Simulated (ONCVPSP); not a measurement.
## Es (Z = 99) ONCV: all-electron and pseudo phase curves

ONCVPSP 4.0.1 input, shortened (lines: element, Z, core and valence counts, functional; n l f; lmax; l rc ep ncon nbas qcut; lloc lpopt rc5 dvloc0; l nproj debl; icmod fcfact rcfact), PBE, fully relativistic:

```
  Es 99.00   13    5        4      upf
    1    0    2.00
    2    0    2.00
    2    1    6.00
    3    0    2.00
    3    1    6.00
    3    2   10.00
    4    0    2.00
    4    1    6.00
    4    2   10.00
    4    3   14.00
    5    0    2.00
    5    1    6.00
    5    2   10.00
    5    3   10.50
    6    0    2.00
    6    1    6.00
    6    2    0.50
    7    0    2.00
    3
    0    1.95    0.00    5    9    4.70
    1    1.65    0.00    4    9    4.30
    2    4.00    0.00    4    8    3.30
    3    1.00    0.00    4    8   10.50
    4    5    1.00    1.00
    0    3    2.80
    1    2    3.80
    2    2    0.90
    3    2    1.70
    1    0.30    0.00
```

Open shells are filled in proportion to 2j + 1.

The phase is arctan(r·R′/R) of the radial function R(r), unwrapped; energies in Ha, scanned from -4 to 5 Ha. A pole is an energy at which the radial function vanishes at the test radius. The pseudo phase is shifted by a multiple of π to meet the all-electron one at the reference energy, and phase errors are pseudo minus all-electron; the curves can meet again beyond the range given. Levels narrower than the energy grid can be missing from the lists of poles. Where the grid stepped over a known ghost or core level, its pole and its step of π were put in at the level’s energy.

```tsv
channel	radius (bohr)	reference energy (Ha)	poles, all-electron	poles, pseudo	unbroken range about the reference energy with phases within 0.05 rad	phase error 1 Ha above the reference energy (rad)
s	1.98	-0.16	-1.81	-1.81	the whole range	+0.000
p3/2	1.68	-0.85	1.75	-1.51, 1.75	above -1.4	+0.000
p1/2	1.68	-1.36	0.24	0.23, 1.07	below 1.0	-0.001
d5/2	4.06	-0.04	0.11, 1.42, 3.61	-1.11, 0.11, 1.43, 4.05	-1.1 to 2.0	+0.000
d3/2	4.06	-0.06	0.06, 1.35, 3.51	-0.60, 0.07, 1.36, 4.13	-0.6 to 1.9	+0.000
f7/2	1.01	-0.22	4.79	4.79	the whole range	-0.000
f5/2	1.01	-0.28	4.53	4.52	the whole range	-0.000
```

Note: ghosts flagged at negative energy: s at -122.4 eV, p3/2 at -41.0 eV, d5/2 at -30.2 eV, d3/2 at -16.3 eV; GHOST(+) flagged for p1/2 at 28.6 eV. A true bound ghost makes a file unfit for plane-wave use.

Phases in the d3/2 channel:

```
E (Ha)  all-electron  pseudo
 -3.98         1.475   4.616
 -3.74         1.471   4.613
 -3.50         1.468   4.609
 -3.26         1.464   4.605
 -3.02         1.459   4.600
 -2.78         1.454   4.595
 -2.54         1.447   4.589
 -2.30         1.440   4.582
 -2.06         1.432   4.573
 -1.82         1.421   4.563
 -1.58         1.408   4.550
 -1.34         1.391   4.533
 -1.10         1.368   4.509
 -0.86         1.333   4.474
 -0.62         1.273   4.391
 -0.38         1.125   1.129
 -0.14        -0.106  -0.102
  0.10        -1.636  -1.635
  0.34        -2.085  -2.077
  0.58        -3.864  -3.856
  0.82        -4.474  -4.474
  1.06        -4.621  -4.620
  1.30        -4.699  -4.696
  1.54        -4.763  -4.755
  1.78        -4.843  -4.819
  2.02        -5.027  -4.921
  2.26        -6.425  -5.225
  2.50        -7.561  -6.900
  2.74        -7.718  -7.553
  2.98        -7.781  -7.692
  3.22        -7.819  -7.754
  3.46        -7.848  -7.791
  3.70        -7.876  -7.817
  3.94        -7.906  -7.838
  4.18        -7.948  -7.858
  4.42        -8.026  -7.878
  4.66        -8.298  -7.902
  4.90       -10.293  -7.938
```

Timing: the ONCVPSP run behind this took 8.4 s (wall time) on one thread (processor not recorded).
